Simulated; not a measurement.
`F[SiH2][SiH](F)Br` + H–F → `F[SiH2][SiH](F)F` + HBr at 600 K and 1 bar (ligand exchange at the Si–Br bond).

Computed with an electronic-structure code on PBE0-D4/def2-TZVP structures; ΔE is electronic, products minus reactants. CCSD(T)/CBS adds triple-zeta CCSD(T) − MP2 to the extrapolated MP2 energy (def2 sets, frozen cores). This one scheme is used for every species. For Br outer-core shells are correlated without core-valence functions, which leaves a few kJ/mol of doubt a bond. Scalar relativity is left out up to krypton. One conformer a species, not always the lowest.

```tsv
species	CCSD(T)/CBS energy (Eh)	H − E (kJ/mol)	S (J/(mol·K))
`F[SiH2][SiH](F)Br`	-3353.03256	148.2	466.9
H–F	-100.39570	42.3	194.0
`F[SiH2][SiH](F)F`	-879.52477	150.1	439.9
HBr	-2573.91920	33.5	219.1
```

H − E and S are ideal-gas, rigid-rotor, harmonic terms from PBE0-D4/def2-TZVP, for one conformer and one mirror image of each species. 1 Eh = 2625.50 kJ/mol, R = 8.31446 J/(mol·K).

Task: By hand: ΔE, ΔH, ΔS and ΔG.

Result: ΔE = (-879.52477) + (-2573.91920) − (-3353.03256) − (-100.39570) = -0.01571 Eh = -41.2 kJ/mol. Δ(H − E) = 150.1 + 33.5 − 148.2 − 42.3 = -6.9, so ΔH = -48.1 kJ/mol. ΔS = 439.9 + 219.1 − 466.9 − 194.0 = -1.9 J/(mol·K). ΔG = -48.1 − 600 × (-1.9)/1000 = -47.0 kJ/mol.

Task: By hand: the equilibrium constant, and the temperature at which ΔG would vanish if ΔH and ΔS stayed fixed.

Result: log₁₀ K = −ΔG/(RT ln 10) = 4.1. ΔG = 0 at ΔH/ΔS = 25316 K, far beyond where these terms or the molecules hold.

The number of gas molecules stays the same, so ΔS is small and ΔH decides. A doubt of 5 kJ/mol in ΔE shifts log₁₀ K by 0.4 here. Other conformers and mirror images would add mixing entropy, several J/(mol·K) or more a flexible species. Modes under 60 cm⁻¹, often nearly free rotors, make the harmonic entropy too high. These are equilibria of isolated gas molecules and say nothing of rates. Largest T1 diagnostic: 0.012 (customary marks: 0.02 for closed shells, 0.045 for open ones).

Wall times of runs on species here (2 to 8 atoms): PBE0-D4/def2-TZVP relaxation (4 runs), 0.76 to 13 s each; PBE0-D4/def2-TZVP vibrational analysis (4 runs), 1.2 to 64 s each. They ran on 2 to 4 threads of various AMD EPYC processors (where recorded). Some hosts were shared with other jobs. The program was a development build.
